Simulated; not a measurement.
Lv I, configuration [Rn] 5f14 6d10 7s2 7p4 (a chosen configuration; the ground configuration is not known). Calculated with a radial shooting solver on a logarithmic mesh with Libxc functionals: scalar-relativistic Kohn-Sham, LDA (Slater exchange, Perdew-Zunger correlation), spin-polarised, spherical densities, point nucleus; open shells are filled with parallel spins first (spin-orbit coupling, left out, can overturn this in heavy ions).

X-ray form factor f0, the Fourier transform of the density (f0(0) = 116):

| sin(theta)/lambda (1/angstrom) | f0 (electrons) |
|---|---|
| 0.05 | 114.307 |
| 0.1 | 110.041 |
| 0.15 | 104.673 |
| 0.2 | 99.132 |
| 0.25 | 93.767 |
| 0.3 | 88.682 |
| 0.4 | 79.494 |
| 0.5 | 71.652 |
| 0.6 | 65.013 |
| 0.8 | 54.491 |
| 1 | 46.599 |
| 1.25 | 39.337 |
| 1.5 | 34.037 |
| 2 | 26.283 |

The run behind this took 0.42 s (wall time) on one thread (processor not recorded).
